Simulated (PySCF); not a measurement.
# SiGe2BH7F2

SiGe2BH7F2 is a small molecule, neutral, singlet. The structure, one conformer, was relaxed in the gas phase by PBE0-D3(BJ)/def2-SVP. No frequency run checks that it is a minimum.

SMILES: [F][Ge]([F])([GeH3])[BH][SiH3]

```csv
atom,x (Å),y (Å),z (Å)
Ge1,0.865,0.047,0.824
Ge2,0.209,2.364,1.166
F3,0.097,-0.872,2.094
B4,0.511,-0.846,-0.998
Si5,-1.119,-1.946,-1.417
F6,2.555,-0.083,1.242
H7,0.598,3.195,-0.070
H8,0.931,2.905,2.408
H9,-1.314,2.430,1.363
H10,1.294,-0.594,-1.882
H11,-0.716,-3.189,-2.148
H12,-1.957,-1.116,-2.347
H13,-1.945,-2.311,-0.229
```

Shieldings: GIAO PBE0/pcSseg-1. Shifts are against computed references at the same level: H TMS (σ 31.27 ppm), Si TMS (σ 352.0 ppm). Core levels by delta-SCF with SCAN, pcX-2 on the ionised atom and pcseg-1 elsewhere, spin-free X2C (2p3/2 is the spin-free 2p value less a third of a first-order spin-orbit splitting); from the vacuum level, for chosen atoms.

Give the shieldings and core levels atom by atom.


```tsv
atoms	bonded to	σ (ppm)	δ (ppm)	core level (eV)
Ge1	1 B + 2 F + 1 Ge	1203.5	-	-
Ge2	1 Ge + 3 H	1668.1	-	-
F3	1 Ge	340.5	-	1s 691.02
B4	1 Ge + 1 Si + 1 H	-45.6	-	-
Si5	1 B + 3 H	448.6	-96.7	2p3/2 106.81
F6	1 Ge	339.4	-	1s 691.01
H7 H8 H9	1 Ge	27.54	3.73	-
H10	1 B	18.25	13.01	-
H11 H12 H13	1 Si	27.20	4.06	-
```

Values are those of this one static structure, with the three H of a rotating XH3 group averaged; atoms that internal rotation interchanges would show their mean in an NMR spectrum.

Core levels of B4 are left out, their hole states being strongly spin-contaminated.

By CAM-B3LYP/def2-SVPD (TDDFT singlets, Tamm-Dancoff triplets, ionisation by delta-SCF), where does absorption start, and what does vertical ionisation take?

The lowest singlet lies at 3.16 eV (f 0.013), the strongest of the first 6 at 6.33 eV (f 0.072), the lowest triplet at 2.49 eV; vertical ionisation takes 9.86 eV.

Shieldings and excitations lack spin-orbit coupling, which matters at and next to atoms heavier than Zn.

Time and hardware: 3 timed runs behind this (inputs of 13 atoms) needed 49 s to 3 min of wall time each, on one thread of Arm Neoverse V1. For example: PBE0/pcSseg-1 NMR shielding, 51 s; TDDFT CAM-B3LYP/def2-SVPD, 3 min. Each time covers all that its run computed. The hosts were shared with other jobs.
